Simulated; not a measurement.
Results at the PBE0-D4/def2-TZVP geometry: LUMO energy (PBE0/def2-TZVPP) -2.33 eV; size of the dipole moment (ωB97M-V/def2-TZVPP) 1.82 D; HOMO energy (PBE0/def2-TZVPP) -5.86 eV.

Each molecule was computed in one conformer, which needn't be the lowest.

Question: Which molecule gave them?
A. `[CH3][AlH][CH2]S`
B. `[OH][AlH][Al]1[AlH][S]1`
C. `CNC(N)=O`
D. `N/C(F)=C\O`

Answer: B. The others give `[CH3][AlH][CH2]S`: -0.12, 1.08, -6.99; `N/C(F)=C\O`: 0.75, 2.09, -6.37; `CNC(N)=O`: 0.74, 3.81, -7.25.

Wall times of runs on species here: PBE0-D4/def2-TZVP vibrational analysis (3 runs), 2.5 to 3.7 min each. They ran on 2 threads of Arm Neoverse V1. Shared hosts; development build.
